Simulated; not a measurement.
A set of 12 reactions (atomization), with CCSD(T)/CBS values in kJ/mol:

```csv
reaction,ΔE
`[GeH3][CH2][GeH3]` → C• + 2 Ge• + 8 H•,3275.5
`[F][Ga]1[NH]C[O]1` → C• + F• + Ga• + 3 H• + N• + O•,2931.6
`[NH2][AlH][O]C[SiH3]` → Al• + C• + 8 H• + N• + O• + Si•,4439.6
`CC(C)N([SiH3])C(C)C` → 6 C• + 17 H• + N• + Si•,9514.8
`[CH3][AlH][SiH2][GaH2]` → Al• + C• + Ga• + 8 H• + Si•,3457.2
`[CH3][Ga-]([CH3])([OH2+])[Cl]` → 2 C• + Cl• + Ga• + 8 H• + O•,4534.0
`N=[CH][Ga]([F])[F]` → C• + 2 F• + Ga• + 2 H• + N•,2592.1
`O[Si](O)([SiH3])Cl` → Cl• + 5 H• + 2 O• + 2 Si•,3515.1
`C1[NH][InH][CH2]O1` → 2 C• + 6 H• + In• + N• + O•,3798.9
`CC1=CC(C)=[O+][Al-]([CH3])([F])[O]1` → Al• + 6 C• + F• + 10 H• + 2 O•,8726.7
`Cc1ccc(O)cc1C` → 8 C• + 10 H• + O•,8620.7
`CB[C@@H]1O[C@@H]1N` → B• + 3 C• + 8 H• + N• + O•,5451.6
```

Program: an electronic-structure code. Geometries: PBE0-D4/def2-TZVP. ΔE: electronic, gas phase. CCSD(T)/CBS is the MP2 limit (def2-TZVPP, def2-QZVPP) plus CCSD(T) − MP2 in def2-TZVPP, frozen cores. This one scheme is used for every species, atoms too. For atomizations the MP2-based limit and the directly extrapolated one differ by several kJ/mol either way, and by 10 to 25 for some Ge, Se and Sn compounds, so smaller differences from it don't rank the levels. DFT in def2-TZVPP. B3LYP here is the variant with VWN-RPA as its local correlation; programs differ in this. Open shells (•) are unrestricted, without spin–orbit coupling. Spin–orbit coupling would lower the free atoms: a little for Al, B, C, Cl, F, O, Si; clearly for Ga, Ge; strongly for In. Elements past krypton have def2 core potentials. For Ga, Ge, In outer-core shells are correlated without core-valence functions, so the limit isn't a true one: a few kJ/mol of doubt a bond, and 10 to 20 or more in all where bonds break to atoms. Scalar relativity is left out up to krypton. Each species was taken in one conformer, which may not be the lowest. Close contacts that the SMILES don't draw, and that count in the energies: N···B 1.74 Å in `CB[C@@H]1O[C@@H]1N`.

Q: Give the mean, mean absolute and largest difference (level minus CCSD(T)/CBS, kJ/mol) for: revPBE-D4, PBE0-D4, r2SCANh-D4, BHLYP-D4, ωB97X-V, B2PLYP, r2SCAN, B3LYP, r2SCAN0, CAM-B3LYP, CCSD(T)/def2-SVP, SCS-MP2/def2-TZVPP, SCS-MP2/def2-QZVPP, HF/CBS(def2). (Best estimate.)

A: Computed: 
```
             level     mean  mean absolute  largest
         revPBE-D4    -32.9           55.9   -105.2
           PBE0-D4      3.3           48.7    147.0
        r2SCANh-D4    -20.5           27.3    -42.2
          BHLYP-D4   -156.3          156.3   -263.4
           ωB97X-V     11.5           14.9     37.2
            B2PLYP    -62.0           62.0   -104.5
            r2SCAN      3.5           23.1     68.2
             B3LYP    -63.5           63.5    -93.3
           r2SCAN0    -75.2           75.2    -98.0
         CAM-B3LYP    -11.9           20.6    -45.6
  CCSD(T)/def2-SVP   -264.8          264.8   -397.8
SCS-MP2/def2-TZVPP    -70.5           70.5   -140.2
SCS-MP2/def2-QZVPP     13.0           21.9     40.5
      HF/CBS(def2)  -1387.7         1387.7  -2388.1
```

The largest T1 diagnostic in the set is 0.018, for Al• (customary mark 0.045).

CCSD(T)/CBS is a level of theory with its own doubt, and the functionals carry their triple-zeta basis error, so these figures describe this set and don't rank the functionals.

Wall-clock times of runs on species here (7 to 25 atoms): revPBE-D4/def2-TZVPP single point (12 runs), 1.2 to 4 s each on 2 to 4 threads, plus one NVIDIA H100 GPU for 3 of the runs; BHLYP-D4/def2-TZVPP single point (12 runs), 1.5 to 5 s each on 2 to 4 threads, plus one NVIDIA H100 GPU for 3 of the runs; r2SCANh-D4/def2-TZVPP single point (12 runs), 2 to 8 s each on 2 to 4 threads, plus one NVIDIA H100 GPU for 3 of the runs; wB97X-V/def2-TZVPP single point (12 runs), 3.1 to 11 s each on 2 to 4 threads, plus one NVIDIA H100 GPU for 3 of the runs; PBE0-D4/def2-TZVP relaxation (12 runs), 15 s to 3.5 min each on 2 to 4 threads, plus one NVIDIA H100 GPU for 3 of the runs; PBE0-D4/def2-TZVP vibrational analysis (9 runs), 78 s to 4.5 min each on 4 threads. They ran on various AMD EPYC, Arm Neoverse and Intel Xeon processors. The hosts and some GPUs were shared, so the times are rough. The program was a development build.
